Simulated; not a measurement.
Species: CN2, SMILES `[N]C#N` (charge 0, multiplicity 1). This is NCN run as a closed-shell singlet, an excited state; its ground state is a triplet.

**Question.** Give a relaxed geometry from B3LYP-D3(BJ)/def2-TZVP.

**Answer.** The relaxation ends at a linear structure with two equal C–N bonds.
Z-matrix (Å, degrees):
```
C
N 1 1.2215
N 1 1.2215 2 179.99
```
